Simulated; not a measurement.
Calculated with an electronic-structure code (gas phase, PBE0-D4/def2-TZVP geometries, no zero-point term in ΔE). CBS: MP2 limit from def2 TZ/QZ plus the TZ coupled-cluster correction, frozen cores. This one scheme is used for every species. Functionals use def2-TZVPP. Elements past krypton have def2 core potentials. For Sn outer-core shells are correlated without core-valence functions, which leaves a few kJ/mol of doubt a bond. Each species was taken in one conformer, which may not be the lowest.

Reaction (formal exchange of groups at the Sn–C bond): `CC#[C][SnH3]` + `CB[SiH3]` → `[SiH3]B[CH2][SnH3]` + `C#CC`

CCSD(T)/CBS gives -7.0 kJ/mol.

**Question.** Another level gave +5.5 kJ/mol. Which?
A. B2PLYP/def2-TZVPP
B. PBE-D4/def2-TZVPP
C. HF/def2-TZVPP
D. ωB97M-V/def2-TZVPP

**Answer.** A. B2PLYP 5.5, ωB97M-V -0.7, PBE-D4 -7.3, HF/def2-TZVPP 29.3 kJ/mol.

Largest T1 diagnostic among the species: 0.013.

In def2-TZVPP, CCSD(T) changes the Hartree–Fock value by −28.5 kJ/mol (the triples alone add −4.3 kJ/mol) and MP2 changes it by −32.7 kJ/mol. From PBE to PBE0 (25 % exact exchange), in def2-TZVPP and without D4, ΔE moves by +3.3 kJ/mol.

CCSD(T)/CBS has its own doubt, a few kJ/mol and more with outer-core shells, so smaller differences from it don't rank the levels.

Wall times of runs on species here (7 to 13 atoms): PBE-D4/def2-TZVPP single point (4 runs), 0.7 to 2.7 s each; PBE0-D4/def2-TZVP vibrational analysis (3 runs), 21 s to 3.9 min each. They ran on 2 to 4 threads of Arm Neoverse V1 or Intel Xeon Platinum 8488C (where recorded). Some hosts were shared, and the program was a development build.
